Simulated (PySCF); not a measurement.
## How the electrostatic solvation energy scales with the dielectric constant

System: H$_{3}$NSZn, singlet, geometry from GFN2-xTB (such geometries of metal compounds can be far from the true shape). Level: PySCF with PBE/6-31G. Sums are taken with unrounded values, so a last digit can differ.

IEF-PCM at a fixed geometry gives E(solvent) - E(gas) = -17.77 kcal/mol in water (ε = 78.3553). Other solvents: 2-propanol (ε = 19.264), chloroform (ε = 4.7113), toluene (ε = 2.3741).

Problem. Estimate the other solvents by scaling with f(ε) = (ε - 1)/(2ε + 1) (Onsager, for a dipole).

Solution. f = 0.4905 for water; each estimate is -17.77 × f(ε)/0.4905.
| solvent | f(ε) | estimate (kcal/mol) | IEF-PCM run (kcal/mol) |
|---|---|---|---|
| 2-propanol | 0.4621 | -16.74 | -16.42 |
| chloroform | 0.3561 | -12.90 | -11.84 |
| toluene | 0.2390 | -8.66 | -7.45 |
The scaling leaves out higher multipoles, the cavity's shape and the solute's polarisation. Cavity and dispersion terms are in neither column.
